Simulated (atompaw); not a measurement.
**Logarithmic derivatives: Co (Z = 27), PAW (atompaw)**

| Property | Result |
| --- | --- |
| Element | cobalt |
| Generator | atompaw 4.2.0.5 |
| Type | PAW |
| Functional | PBE |
| Relativity | scalar-relativistic |
| Frozen core | [Ne] |
| Valence charge | 17 |
| Reference configuration | 3s2 3p6 3d7 4s1.5 4p0.5 |
| Partial waves | 3s (bound); 4s (bound); 3p (bound); 4p (bound); 3d (bound); 3d channel at 0.1 Ry |
| Local potential | bessel scheme, radius 1.20 bohr |
| Core correction | smooth core density matched at 1.00 bohr |
| Augmentation charge | sinc compensation charge, radius 1.45 bohr; PAW radius 1.80 bohr; waves and projectors: bloechl |

The phase is arctan(r·u′/u) with u = r·R(r), unwrapped; energies in Ry, scanned from -10 to 5 Ry. A pole is an energy at which the radial function vanishes at the test radius. The pseudo phase is shifted by a multiple of π to meet the all-electron one at the reference energy, and phase errors are pseudo minus all-electron; the curves can meet again beyond the range given. Levels narrower than the energy grid can be missing from the lists of poles.

| channel | radius (bohr) | reference energy (Ry) | poles, all-electron | poles, pseudo | unbroken range about the reference energy with phases within 0.05 rad | phase error 1 Ry above the reference energy (rad) |
| --- | --- | --- | --- | --- | --- | --- |
| s | 1.80 | -0.45 | -7.48 | -7.48 | the whole range | -0.001 |
| p | 1.80 | -0.13 | -4.70 | -4.70 | the whole range | +0.001 |
| d | 1.80 | -0.67 | -0.13 | -0.13 | below 3.8 | +0.000 |

Phases in the d channel:

| E (Ry) | all-electron | pseudo |
| --- | --- | --- |
| -10.00 | 1.397 | 1.397 |
| -9.76 | 1.395 | 1.395 |
| -9.52 | 1.393 | 1.393 |
| -9.28 | 1.390 | 1.391 |
| -9.04 | 1.388 | 1.388 |
| -8.80 | 1.385 | 1.386 |
| -8.56 | 1.383 | 1.383 |
| -8.32 | 1.380 | 1.380 |
| -8.08 | 1.377 | 1.378 |
| -7.84 | 1.374 | 1.375 |
| -7.60 | 1.371 | 1.372 |
| -7.36 | 1.368 | 1.368 |
| -7.12 | 1.365 | 1.365 |
| -6.88 | 1.361 | 1.361 |
| -6.64 | 1.357 | 1.357 |
| -6.40 | 1.353 | 1.353 |
| -6.16 | 1.349 | 1.349 |
| -5.92 | 1.344 | 1.345 |
| -5.68 | 1.339 | 1.340 |
| -5.44 | 1.334 | 1.334 |
| -5.20 | 1.328 | 1.329 |
| -4.96 | 1.322 | 1.323 |
| -4.72 | 1.316 | 1.316 |
| -4.48 | 1.308 | 1.309 |
| -4.24 | 1.300 | 1.301 |
| -4.00 | 1.291 | 1.292 |
| -3.76 | 1.281 | 1.282 |
| -3.52 | 1.270 | 1.270 |
| -3.28 | 1.257 | 1.257 |
| -3.04 | 1.242 | 1.242 |
| -2.80 | 1.224 | 1.224 |
| -2.56 | 1.201 | 1.202 |
| -2.32 | 1.173 | 1.173 |
| -2.08 | 1.136 | 1.136 |
| -1.84 | 1.083 | 1.083 |
| -1.60 | 1.001 | 1.001 |
| -1.36 | 0.855 | 0.855 |
| -1.12 | 0.531 | 0.531 |
| -0.88 | -0.263 | -0.263 |
| -0.64 | -1.071 | -1.071 |
| -0.40 | -1.405 | -1.405 |
| -0.16 | -1.558 | -1.558 |
| 0.08 | -1.647 | -1.647 |
| 0.32 | -1.708 | -1.708 |
| 0.56 | -1.755 | -1.755 |
| 0.80 | -1.795 | -1.795 |
| 1.04 | -1.832 | -1.832 |
| 1.28 | -1.868 | -1.868 |
| 1.52 | -1.905 | -1.905 |
| 1.76 | -1.945 | -1.944 |
| 2.00 | -1.989 | -1.988 |
| 2.24 | -2.040 | -2.038 |
| 2.48 | -2.100 | -2.096 |
| 2.72 | -2.174 | -2.167 |
| 2.96 | -2.266 | -2.256 |
| 3.20 | -2.385 | -2.368 |
| 3.44 | -2.539 | -2.512 |
| 3.68 | -2.740 | -2.697 |
| 3.92 | -2.989 | -2.928 |
| 4.16 | -3.268 | -3.191 |
| 4.40 | -3.541 | -3.457 |
| 4.64 | -3.773 | -3.693 |
| 4.88 | -3.957 | -3.884 |

Timing: the atompaw run behind this took 15 s of wall time on one thread (processor not recorded).
